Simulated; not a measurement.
Reactions of CH5BClFSi, SMILES `C[SiH2]B(F)Cl`.

Isolated molecules relaxed with PBE0-D4/def2-TZVP; ΔE leaves out vibrations. CCSD(T)/CBS adds triple-zeta CCSD(T) − MP2 to the extrapolated MP2 energy (def2 sets, frozen cores). This one scheme is used for every species. Functionals use def2-TZVPP. Elements past krypton have def2 core potentials. For Br, Ga, Te outer-core shells are correlated without core-valence functions, which leaves a few kJ/mol of doubt a bond. Scalar relativity is left out up to krypton. Each species was taken in one conformer, which may not be the lowest.

| reaction | B2PLYP (kJ/mol) | ωB97M-V (kJ/mol) | PBE-D4 (kJ/mol) |
| --- | --- | --- | --- |
| `C[SiH2]B(F)Cl` + `C[O][Al]([F])[Cl]` → `COB(F)Cl` + `C[SiH2][Al]([F])[Cl]` | -35 | -36 | -46 |
| `C[SiH2]B(F)Cl` + `CCC1=C[SiH2]1` → `CCB(F)Cl` + `C[SiH2]C1=C[SiH2]1` | -70 | -72 | -58 |
| `C[SiH2]B(F)Cl` + `[Cl][GaH][Br]` → `C[SiH2][GaH][Cl]` + `FB(Cl)Br` | 29 | 28 | 20 |
| `C[SiH2]B(F)Cl` + `[OH][GaH][SH]` → `O[SiH2]B(F)Cl` + `[CH3][GaH][SH]` | -14 | -15 | -10 |
| `C[SiH2]B(F)Cl` + `O[SiH3]` → `FB(Cl)O[SiH3]` + `C[SiH3]` | -157 | -155 | -136 |
| `C[SiH2]B(F)Cl` + `CCCCl` → `FB(Cl)CCl` + `CC[SiH2]C` | -39 | -43 | -32 |
| `C[SiH2]B(F)Cl` + `N#CC(F)Br` → `C[SiH2]C(F)Br` + `N#CB(F)Cl` | -85 | -87 | -73 |
| `C[SiH2]B(F)Cl` + `BP[SiH](C)F` → `BPB(F)Cl` + `C[SiH2][SiH](C)F` | -5 | -1 | -8 |
| `C[SiH2]B(F)Cl` + `[SiH3][Te]CCl` → `C[SiH2][Te][SiH3]` + `FB(Cl)CCl` | -132 | -139 | -127 |
| `C[SiH2]B(F)Cl` + `C=N` → `C=NB(F)Cl` + `C[SiH3]` | -98 | -94 | -88 |

Question: Give the CCSD(T)/CBS values in the same order. (Estimate.)

Answer: the program gave: -34, -70, 28, -17, -150, -37, -86, -2, -133, -87 kJ/mol.

Largest T1 diagnostic: 0.015, for `BPB(F)Cl`.

Wall-clock times of runs on species here (4 to 14 atoms): PBE-D4/def2-TZVPP single point (29 runs), 0.75 to 5 s each; PBE0-D4/def2-TZVP vibrational analysis (24 runs), 11 s to 4.2 min each. They ran on 2 to 4 threads of various AMD EPYC, Arm Neoverse and Intel Xeon processors (where recorded). Some hosts were shared with other jobs. The program was a development build.
